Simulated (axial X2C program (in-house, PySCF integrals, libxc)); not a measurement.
Excited states of RgC⁻ by EOM-EE-CCSD

Computed with an axial X2C code built on PySCF integrals: two-component X2C with atomic mean-field Coulomb and Gaunt terms, Gaussian nuclei, basis Rg dyall-acv3z, C dyall-av3z with contracted cores.

R = 1.768 Å (near the PBE0 minimum at charge -1 of the determinant lowest at the starting distance; the state shown can have its own minimum elsewhere).

Vertical excitation energies from the closed-shell determinant state of RgC⁻:

```tsv
Ω	excitation (eV)	cm⁻¹	hole of the leading pair	particle of the leading pair	weight of the pair (for Ω = 0 its time-reversed partner can hold as much again)	singles weight
1	1.330	10725	31% Rg pπ, 30% C pπ, 10% C pσ	50% C pπ, 28% Rg pπ, 15% Rg dπ	0.93	0.95
2	1.604	12937	30% Rg pπ, 29% C pπ, 11% C pσ	49% C pπ, 30% Rg pπ, 14% Rg dπ	0.94	0.94
0⁻	1.908	15385	31% Rg pπ, 29% C pπ, 10% Rg pσ	28% Rg pσ, 18% Rg sσ, 15% C pπ	0.47	0.95
1	2.074	16728	31% Rg pπ, 29% C pπ, 10% Rg pσ	36% Rg pσ, 20% Rg sσ, 12% C pπ	0.92	0.95
0⁺	2.124	17130	30% Rg pπ, 28% C pπ, 11% C pσ	36% Rg pσ, 19% Rg sσ, 17% Rg pπ	0.47	0.94
0⁻	2.275	18346	31% Rg pπ, 29% C pπ, 10% Rg pσ	78% Rg pπ, 19% Rg pσ	0.47	0.95
1	2.276	18361	31% Rg pπ, 29% C pπ, 10% Rg pσ	81% Rg pπ, 16% Rg pσ	0.95	0.95
0⁺	2.299	18542	31% Rg pπ, 29% C pπ, 10% Rg pσ	50% Rg pσ, 47% Rg pπ	0.47	0.94
0⁻	2.315	18676	31% Rg pπ, 29% C pπ, 10% Rg pσ	78% Rg pσ, 14% Rg pπ	0.47	0.95
1	2.317	18690	31% Rg pπ, 29% C pπ, 10% Rg pσ	96% Rg pπ	0.87	0.94
2	2.333	18817	31% Rg pπ, 29% C pπ, 10% Rg pσ	94% Rg pπ	0.94	0.94
```

This point took 110 s on 1 thread of Arm Neoverse N1, on a shared host.

Reference electrons by ω block (each with its −ω partner): 1/2: 32, 3/2: 17, 5/2: 8, 7/2: 2. 16 electrons of RgC⁻ correlated (inner shells frozen), 88 natural virtual spinors (a truncated set); levels can be off by some tenths of an eV. Roots sought by Ω: (0: 5, 1: 4, 2: 3, 3: 1); rows need 60 % singles weight and stop where some Ω has no more roots. Missing are any skipped roots, higher Ω and states of a further excitation; these come out far too high here and may in truth be low or lowest. T1 of the reference 0.031 (Lee–Taylor). The highest Hartree–Fock level of the anion lies at -2.06 eV; relaxation, partly offset by correlation, puts the detachment threshold some tenths of an eV to over one eV lower in magnitude, and states above it are held by the basis set and are not bound. Number of frozen shells: Rg 6 s, 5 p, 3 d, 2 f; C 1 s. Large amplitudes in the reference (orbital relaxation or multireference character) lower the reliability.
